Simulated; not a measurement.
All-electron atom: Pm V in [Xe] 4f3.

All-electron calculation, scalar-relativistic Kohn-Sham, PBE, spin-polarised, spherical densities, finite nucleus; open shells are filled with parallel spins first (spin-orbit coupling, left out, can overturn this in heavy ions); Fermi nuclear charge, rms radius 4.962 fm. Program: a radial shooting solver on a logarithmic mesh with Libxc functionals.

Energy parts (hartree):
total: -10017.0616
kinetic: 10683.5179
electron-nucleus: -24249.4030
Hartree: 3775.7279
exchange-correlation: -226.9044

Orbitals (lengths in bohr, moments of r in powers of bohr; r(max) is where P^2 peaks):
[
 {"orbital": "1s up", "occ.": "1", "eigenvalue (hartree)": "-1656.238", "r(max)": "0.01479"},
 {"orbital": "1s down", "occ.": "1", "eigenvalue (hartree)": "-1656.238", "r(max)": "0.01479"},
 {"orbital": "2s up", "occ.": "1", "eigenvalue (hartree)": "-270.9005", "r(max)": "0.08380"},
 {"orbital": "2s down", "occ.": "1", "eigenvalue (hartree)": "-270.8999", "r(max)": "0.08380"},
 {"orbital": "2p up", "occ.": "3", "eigenvalue (hartree)": "-242.1345", "r(max)": "0.06762"},
 {"orbital": "2p down", "occ.": "3", "eigenvalue (hartree)": "-242.1341", "r(max)": "0.06762"},
 {"orbital": "3s up", "occ.": "1", "eigenvalue (hartree)": "-60.65487", "r(max)": "0.2387"},
 {"orbital": "3s down", "occ.": "1", "eigenvalue (hartree)": "-60.61545", "r(max)": "0.2386"},
 {"orbital": "3p up", "occ.": "3", "eigenvalue (hartree)": "-51.62113", "r(max)": "0.2339"},
 {"orbital": "3p down", "occ.": "3", "eigenvalue (hartree)": "-51.58193", "r(max)": "0.2338"},
 {"orbital": "3d up", "occ.": "5", "eigenvalue (hartree)": "-39.22828", "r(max)": "0.1919"},
 {"orbital": "3d down", "occ.": "5", "eigenvalue (hartree)": "-39.19804", "r(max)": "0.1918"},
 {"orbital": "4s up", "occ.": "1", "eigenvalue (hartree)": "-13.63724", "r(max)": "0.5512"},
 {"orbital": "4s down", "occ.": "1", "eigenvalue (hartree)": "-13.53755", "r(max)": "0.5511"},
 {"orbital": "4p up", "occ.": "3", "eigenvalue (hartree)": "-10.65842", "r(max)": "0.5749"},
 {"orbital": "4p down", "occ.": "3", "eigenvalue (hartree)": "-10.55898", "r(max)": "0.5747"},
 {"orbital": "4d up", "occ.": "5", "eigenvalue (hartree)": "-6.44513", "r(max)": "0.5998"},
 {"orbital": "4d down", "occ.": "5", "eigenvalue (hartree)": "-6.34648", "r(max)": "0.5995"},
 {"orbital": "4f up", "occ.": "3", "eigenvalue (hartree)": "-1.90823", "r(max)": "0.6143"},
 {"orbital": "4f down", "occ.": "0", "eigenvalue (hartree)": "-1.81827", "r(max)": "0.6152"},
 {"orbital": "5s up", "occ.": "1", "eigenvalue (hartree)": "-3.14887", "r(max)": "1.252"},
 {"orbital": "5s down", "occ.": "1", "eigenvalue (hartree)": "-3.09807", "r(max)": "1.260"},
 {"orbital": "5p up", "occ.": "3", "eigenvalue (hartree)": "-2.36011", "r(max)": "1.393"},
 {"orbital": "5p down", "occ.": "3", "eigenvalue (hartree)": "-2.32201", "r(max)": "1.404"}
]

The highest occupied level is 4f up at -51.925 eV. Spin moment in Bohr magnetons: 3. The spin density at the nucleus is 0.577 e/bohr^3 (1s 0.008, 2s -0.297, 3s -6.069, 4s 0.410, 5s 6.525). The electron density at the nucleus is 5.138e+05 e/bohr^3 (large components only). The density falls to 0.001 e/bohr^3 at r = 3.19 bohr. Summed over all electrons, <r^2> = 33.36 bohr^2, which gives a Langevin (diamagnetic) susceptibility term of -26.4 x 10^-6 cm^3/mol.

The calculation behind this took 0.25 s of wall time on one thread (processor not recorded).
